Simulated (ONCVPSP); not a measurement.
iridium (Ir): ONCV pseudisation with PBE, scalar-relativistic reference atom.

- Element: iridium (Ir)
- Generator: ONCVPSP 4.0.1
- Type: optimised norm-conserving Vanderbilt (ONCV)
- Functional: PBE
- Relativity: scalar-relativistic
- Frozen core: [Kr] 4d10 4f14
- Valence charge: 17
- Reference configuration: 5s2 5p6 5d7 6s2
- Partial waves: 5s+6s: rc 1.40 bohr, ncon 5, nbas 8, qcut 10.7 1/bohr, 2 projectors; 5p: rc 1.15 bohr, ncon 4, nbas 9, qcut 7.7 1/bohr, 2 projectors, debl 3.1 Ha; 5d: rc 2.20 bohr, ncon 5, nbas 10, qcut 7.2 1/bohr, 2 projectors, debl 2.5 Ha
- Local potential: polynomial inside 0.90 bohr (lpopt 5, dvloc0 -1 Ha)
- Core correction: Teter function, fcfact 5.25, rcfact 1.25

All-electron outer shells of the reference configuration (PBE, scalar-relativistic, ld1.x):

| shell | level (eV) | outermost node (bohr) | outermost maximum (bohr) |
| --- | --- | --- | --- |
| 5s | -97.99 | 0.50 | 0.89 |
| 4f | -62.19 | – | 0.39 |
| 5p | -54.70 | 0.54 | 1.01 |
| 5d | -7.15 | 0.59 | 1.29 |
| 6s | -6.33 | 1.17 | 2.38 |

**Question.** Is a potential produced?

**Answer.** No. ONCVPSP 4.0.1 stopped with "ERROR pspot: first pseudo wave function has node, program will stop": the optimised pseudo-wave of the first projector has a node, so the radial equation cannot be inverted for a potential. It happened in the s channel.

Timing: the ONCVPSP run behind this lasted 0.2 s of wall time on one thread (processor not recorded).
